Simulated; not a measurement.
C₅H₁₃Al⁺, that is AlEt2Me with one electron fewer. Total charge 1; doublet. Geometry PBE0-D4/def2-SVP, that of the neutral singlet; atoms count from 1.

```xyz
19

Al    0.190   -0.301    0.209
C     0.541   -0.226   -1.733
C     1.738    0.662   -2.097
H    -0.362    0.147   -2.249
H     0.710   -1.247   -2.121
H     1.916    0.705   -3.186
H     1.599    1.704   -1.761
H     2.676    0.302   -1.641
C    -0.994    1.039    1.049
C    -2.429    0.536    1.263
H    -1.013    1.952    0.427
H    -0.567    1.346    2.021
H    -3.075    1.296    1.736
H    -2.917    0.258    0.313
H    -2.462   -0.354    1.913
C     0.997   -1.721    1.299
H     0.348   -2.617    1.295
H     1.129   -1.434    2.355
H     1.974   -2.048    0.907
```

Question: Estimate the Mulliken populations from the PBE0/def2-TZVP orbitals of the program.

Answer: 
```json
{"atom": "Al1", "charge (e)": "0.55", "spin (α − β)": "0.12"}
{"atom": "C2", "charge (e)": "-0.26", "spin (α − β)": "0.35"}
{"atom": "C3", "charge (e)": "-0.42", "spin (α − β)": "0.01"}
{"atom": "H4", "charge (e)": "0.18", "spin (α − β)": "0.00"}
{"atom": "H5", "charge (e)": "0.20", "spin (α − β)": "0.02"}
{"atom": "H6", "charge (e)": "0.20", "spin (α − β)": "0.05"}
{"atom": "H7", "charge (e)": "0.17", "spin (α − β)": "0.01"}
{"atom": "H8", "charge (e)": "0.17", "spin (α − β)": "0.00"}
{"atom": "C9", "charge (e)": "-0.26", "spin (α − β)": "0.35"}
{"atom": "C10", "charge (e)": "-0.42", "spin (α − β)": "0.01"}
{"atom": "H11", "charge (e)": "0.18", "spin (α − β)": "0.00"}
{"atom": "H12", "charge (e)": "0.20", "spin (α − β)": "0.02"}
{"atom": "H13", "charge (e)": "0.20", "spin (α − β)": "0.05"}
{"atom": "H14", "charge (e)": "0.17", "spin (α − β)": "0.01"}
{"atom": "H15", "charge (e)": "0.18", "spin (α − β)": "0.00"}
{"atom": "C16", "charge (e)": "-0.56", "spin (α − β)": "-0.01"}
{"atom": "H17", "charge (e)": "0.18", "spin (α − β)": "0.00"}
{"atom": "H18", "charge (e)": "0.18", "spin (α − β)": "0.00"}
{"atom": "H19", "charge (e)": "0.18", "spin (α − β)": "0.00"}
```
Mulliken values depend strongly on the basis.

Question: Where does the spin sit?

Answer: Summed by element: Al 0.12, C 0.71, H 0.17, of 1 unpaired in all. Largest on single atoms: C2 0.35, C9 0.35, Al1 0.12.

Question: And the Mayer bond orders between heavy atoms (over 0.3)?

Answer: Al1–C2 0.79 (1.97 Å); Al1–C9 0.79 (1.97 Å); Al1–C16 1.08 (1.96 Å); C2–C3 1.03 (1.54 Å); C9–C10 1.03 (1.54 Å).
